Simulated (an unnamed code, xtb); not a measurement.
# Isomers of C2HAlN in order of energy

4 gas-phase structures of C2HAlN, found in a search over its isomers (lower ones may exist). Each was relaxed with GFN2-xTB:

A. `[CH]=C=[N][Al]`, a doublet
B. a doublet given by its coordinates
C. `N#C[CH][Al]`, a doublet
D. `N=C=[C][Al]`, a doublet

B (Å):

```
atom    x (Å)    y (Å)    z (Å)
   C   1.2306  -0.6611  -0.0766
   C   0.5816   0.2793  -0.7464
  Al  -0.7552  -0.8147   0.4649
   N   1.0023  -1.5596   0.7398
   H   0.9601   0.9960  -1.4514
```

Close contacts (Å): C1–C2 1.32, C1–Al3 2.06, C1–N4 1.24, C2–Al3 2.11, Al3–N4 1.93, C2–H5 1.07.

**Question.** Which do you expect lowest at r2SCAN-D4/def2-SVP, and how would the others follow?

**Answer.** Calculated order at r2SCAN-D4/def2-SVP: C (0.0), A (1.8), B (1.8), D (12.0) kcal/mol. Less than 1 kcal/mol parts A and B, so the order within that pair means little.

Energies above the lowest of each column, in kcal/mol; the last columns are at B3LYP/6-31G* geometries (a dash: not run or not comparable):

```csv
structure,GFN2-xTB,HF/STO-3G,r2SCAN-D4/def2-SVP,B3LYP/6-31G*,CCSD(T)/def2-SVP
C,20.0,0.0,0.0,0.0,0.0
A,0.0,20.6,1.8,5.3,10.4
B,14.7,22.2,1.8,relaxes to C,–
D,24.6,42.9,12.0,17.4,21.3
```

CCSD(T)/def2-SVP puts C lowest of those it was run on; GFN2-xTB picks A. Frequencies (B3LYP/6-31G*) were run for A, C, D alone. Open shells are spin-unrestricted, some with notable spin contamination.

Over these structures GFN2-xTB departs from r2SCAN-D4/def2-SVP by 6.4 kcal/mol on average once a common shift is removed. The r2SCAN-D4/def2-SVP energy: about 5.3 s on a shared host (unnamed code, xtb 6.7.1 (Pople sets with spherical d functions)).

Hardware used for the timed run behind this: one thread of Intel Xeon at 2.5 GHz (Skylake/Cascade Lake). The machine was shared, and the unnamed code was a development build.
